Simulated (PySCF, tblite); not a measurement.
Isomers of C7H12FOP, one GFN2-xTB conformer each. Single-point energies are computed at PBE0/pcSseg-1 (PySCF, gas phase, no added dispersion term), electronic only.

```json
{"SMILES": "CC1=C(F)[P@]1(=O)CC(C)C", "GFN2-xTB relative energy (kcal/mol)": "52.2"}
{"SMILES": "CCC1=C(F)P1CCOC", "GFN2-xTB relative energy (kcal/mol)": "84.8"}
{"SMILES": "COCCP1C=C(F)CC1", "GFN2-xTB relative energy (kcal/mol)": "46.2"}
{"SMILES": "CC(C)C1=C(F)C[P@H](=O)C1", "GFN2-xTB relative energy (kcal/mol)": "0.0"}
```

Conformers: `[CH3:1][C:2]1=[C:3]([F:4])[P@:5]1(=[O:6])[CH2:7][CH:8]([CH3:9])[CH3:10]` with C3–P5–C7–C8 107°, P5–C7–C8–C9 178°; `[CH3:1][CH2:2][C:3]1=[C:4]([F:5])[P:6]1[CH2:7][CH2:8][O:9][CH3:10]` with C1–C2–C3–C4 -7°, C4–P6–C7–C8 -108°, P6–C7–C8–O9 30°, C7–C8–O9–C10 -175°; `[CH3:1][O:2][CH2:3][CH2:4][P:5]1[CH:6]=[C:7]([F:8])[CH2:9][CH2:10]1` with C1–O2–C3–C4 -171°, O2–C3–C4–P5 35°, C3–C4–P5–C6 174°, C4–P5–C6–C7 94°, C6–C7–C9–C10 11°, C7–C9–C10–P5 -15°, C4–P5–C10–C9 -84°; `[CH3:1][CH:2]([CH3:3])[C:4]1=[C:5]([F:6])[CH2:7][P@H:8](=[O:9])[CH2:10]1` with C1–C2–C4–C5 -112°, C4–C5–C7–P8 -17°, C5–C7–P8–O9 150°, C7–P8–C10–C4 -25°, C2–C4–C10–P8 -162°.

Problem. What does PBE0/pcSseg-1 give for the same structures?

Solution. 
```csv
SMILES,PBE0/pcSseg-1 E (Eh),PBE0/pcSseg-1 (kcal/mol),GFN2-xTB (kcal/mol),point group
CC(C)C1=C(F)C[P@H](=O)C1,-789.69694,0.0,0.0,C1
COCCP1C=C(F)CC1,-789.65131,28.6,46.2,C1
CC1=C(F)[P@]1(=O)CC(C)C,-789.63765,37.2,52.2,C1
CCC1=C(F)P1CCOC,-789.58781,68.5,84.8,C1
```

Both levels put the same isomer lowest; measured from each level's own lowest isomer, the values differ by up to 17.6 kcal/mol (COCCP1C=C(F)CC1: 46.2 against 28.6). As drawn, the lowest has a P=O bond, which the highest lacks; the highest has a three-membered ring, which the lowest lacks.

Problem. Which frontier levels, dipoles and rotational constants go with these structures?

Solution. 
```csv
SMILES,"HOMO (eV, PBE0/pcSseg-1)",LUMO (eV),dipole (D),"A, B, C (MHz)"
CC(C)C1=C(F)C[P@H](=O)C1,-7.25,0.19,3.28,"1738, 771.3, 618.7"
COCCP1C=C(F)CC1,-6.13,0.42,3.06,"2936, 580.2, 542.0"
CC1=C(F)[P@]1(=O)CC(C)C,-7.64,0.02,3.81,"1814, 663.4, 608.5"
CCC1=C(F)P1CCOC,-6.09,0.54,2.15,"2274, 587.1, 517.8"
```

Problem. What happens when harmonic zero-point energies from GFN2-xTB frequencies are added?

Solution. 
```json
{"SMILES": "CC(C)C1=C(F)C[P@H](=O)C1", "ZPE (kcal/mol)": "110.0", "electronic (kcal/mol)": "0.0", "with ZPE (kcal/mol)": "0.0"}
{"SMILES": "COCCP1C=C(F)CC1", "ZPE (kcal/mol)": "110.4", "electronic (kcal/mol)": "28.6", "with ZPE (kcal/mol)": "29.0"}
{"SMILES": "CC1=C(F)[P@]1(=O)CC(C)C", "ZPE (kcal/mol)": "109.9", "electronic (kcal/mol)": "37.2", "with ZPE (kcal/mol)": "37.1"}
{"SMILES": "CCC1=C(F)P1CCOC", "ZPE (kcal/mol)": "109.6", "electronic (kcal/mol)": "68.5", "with ZPE (kcal/mol)": "68.0"}
```

The zero-point energies span 0.8 kcal/mol. The order is unchanged.

Wall times with 22 atoms in the input, where recorded: PBE0/pcSseg-1 NMR shielding in PySCF (4 runs), 48 s to 4.1 min each. They ran on one thread of Arm Neoverse V2 (where recorded). Each time covers all that its run computed. Some hosts were shared, so the times are rough.
